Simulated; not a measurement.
Values are calculated unless marked as measured or tabulated.
Cu, 29 electrons, occupied as [Ar] 3d10 4s1.

Level of theory: non-relativistic Kohn-Sham, PBE, spin-polarised, spherical densities, point nucleus; open shells are filled with parallel spins first (a radial shooting solver on a logarithmic mesh with Libxc functionals).

Energy parts (hartree):
part                       energy
total                 -1640.29880
kinetic                1639.10665
electron-nucleus      -3926.67933
Hartree                 714.20458
exchange-correlation    -66.93069

Orbitals (lengths in bohr, moments of r in powers of bohr; r(max) is where P^2 peaks; r(90%) holds 90 % of the orbital's charge):
orbital  occ.  eigenvalue (hartree)  r(90%)       <r^4>   r(max)
1s up       1             -321.4251  0.0942  0.00003584  0.03488
1s down     1             -321.4240  0.0942  0.00003584  0.03488
2s up       1             -38.21101   0.369    0.007807   0.1998
2s down     1             -38.21243   0.369    0.007808   0.1998
2p up       3             -33.49860   0.339    0.005639   0.1595
2p down     3             -33.49942   0.339    0.005640   0.1595
3s up       1              -4.07416    1.08      0.5989   0.6219
3s down     1              -4.07573    1.08      0.5965   0.6219
3p up       3              -2.61019    1.17      0.8171   0.6232
3p down     3              -2.61115    1.17      0.8098   0.6231
3d up       5              -0.19207    1.93       9.963   0.6018
3d down     5              -0.18641    1.86       8.298   0.6007
4s up       1              -0.17743    4.62       197.8    2.325
4s down     0              -0.14282    4.69       211.3    2.313
4p up       0              -0.03560    8.01        1834    3.503

The highest occupied level is 4s up at -4.828 eV. Spin moment in Bohr magnetons: 1. The spin density at the nucleus is 4.828 e/bohr^3 (1s 0.033, 2s 0.064, 3s -0.074, 4s 4.804), a Fermi contact field of 253 T. The electron density at the nucleus is 1.664e+04 e/bohr^3. Summed over all electrons, <r^2> = 31.57 bohr^2, which gives a Langevin (diamagnetic) susceptibility term of -25 x 10^-6 cm^3/mol.

Time and hardware: the run behind this needed 0.17 s of wall time on one thread (processor not recorded).
